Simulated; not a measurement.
Cf4+, 94 electrons, occupied as [Rn] 5f8. Calculated with a radial shooting solver on a logarithmic mesh with Libxc functionals: scalar-relativistic Kohn-Sham, RPBE, spin-polarised, spherical densities, point nucleus; open shells are filled with parallel spins first (spin-orbit coupling, left out, can overturn this in heavy ions).

Unscreened Slater integrals over Kohn-Sham orbitals (cm^-1). They are taken over the spin-up orbitals. Empty in this configuration: 6d.

integral,value
"F0(5f,5f)",185570
"F2(5f,5f)",93252
"F4(5f,5f)",61221
"F6(5f,5f)",45065
"F0(5f,6p)",145480
"F2(5f,6p)",64093
"G2(5f,6p)",39800
"G4(5f,6p)",29978
"F0(5f,6s)",166700
"G3(5f,6s)",51238
"F0(5f,6d)",112560
"F2(5f,6d)",38261
"F4(5f,6d)",20438
"G1(5f,6d)",18972
"G3(5f,6d)",15313
"G5(5f,6d)",11872
"F0(6p,6p)",128070
"F2(6p,6p)",70484
"F0(6p,6s)",139320
"G1(6p,6s)",86353
"F0(6p,6d)",105100
"F2(6p,6d)",52100
"G1(6p,6d)",57845
"G3(6p,6d)",36659
"F0(6s,6s)",155990
"F0(6s,6d)",110020
"G2(6s,6d)",29025
"F0(6d,6d)",92527
"F2(6d,6d)",50245
"F4(6d,6d)",33976

Derived for the open shells (J is the average intra-shell exchange parameter used in DFT+U). 5f: F4/F2 = 0.657, F6/F2 = 0.483, J = (286 F2 + 195 F4 + 250 F6)/6435 = 7750 cm^-1.

Timing: the run behind this took 0.3 s of wall time on one thread (processor not recorded).
